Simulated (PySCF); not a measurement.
A geometry optimisation on `C=C[C@@H](F)[B@H-]([AsH3+])CCC`.

Computed with PBE0-D3(BJ)/def2-SVP geometry optimisation, gas phase (PySCF 2.14.0). Start geometry: GFN2-xTB. A driver script takes a list of jobs; this job's settings line and coordinates (Å) are shown.

Command:
```bash
OMP_NUM_THREADS=1 python probes_run.py task.json out
```

Input:
```
{"job": {"xc": "PBE0", "basis": "def2-SVP", "d3": "d3bj", "grid": 1, "kind": "geom"}, "charge": 0, "multiplicity": 1}
C     -3.834643    -1.054256    -0.341065
C     -2.956271    -0.068668    -0.338435
C     -1.586458    -0.144982    -0.911966
F     -1.347629     1.064666    -1.635781
B     -0.423146    -0.221992     0.244712
As    -0.271471     1.920789     0.666388
C      1.041005    -0.602358    -0.324266
C      2.168898    -0.333534     0.674164
C      3.541968    -0.691773     0.117716
H     -3.622759    -1.996533    -0.818185
H     -4.791218    -0.967464     0.144646
H     -3.184903     0.877614     0.146223
H     -1.519913    -0.938786    -1.661240
H     -0.761012    -0.741049     1.255039
H      0.295095     2.593663     1.871746
H     -1.432588     2.834591     0.583432
H      0.542447     2.706324    -0.283059
H      1.073948    -1.659308    -0.598813
H      1.253483    -0.041205    -1.243009
H      2.161267     0.737485     0.944378
H      1.985880    -0.903443     1.588208
H      4.323312    -0.489297     0.847824
H      3.752383    -0.112887    -0.779399
H      3.580591    -1.747833    -0.141701
```

Output:
```
step   0  E = -2596.96416642  max force = 0.026041
step   1  E = -2596.97212936  max force = 0.006807
step   2  E = -2596.97272816  max force = 0.004336
step   3  E = -2596.97275773  max force = 0.003064
step   4  E = -2596.97293400  max force = 0.001464
step   5  E = -2596.97296933  max force = 0.000568
step   6  E = -2596.97300271  max force = 0.000855
step   7  E = -2596.97302276  max force = 0.001662
step   8  E = -2596.97302392  max force = 0.001336
step   9  E = -2596.97302579  max force = 0.000413
optimisation converged
```

Energies in Eh; «max force» is the largest Cartesian gradient component in Eh/bohr.

Task: Give the first gradient maximum in eV/Å.

Result: With 1 Eh/bohr = 51.422 eV/Å, 1.339 eV/Å.

Task: How much energy does the optimisation release, in eV?

Result: E(step 0) − E(last step) = 0.008859 Eh, which is 0.241 eV.

Summary of the converged run: final energy -2596.97303 Eh after 9 steps; dipole 2.91 D.

The run took about 13 min of CPU time (one thread, shared machine).
Labels such as C1 count atoms from 1, the log's own numbers from 0.
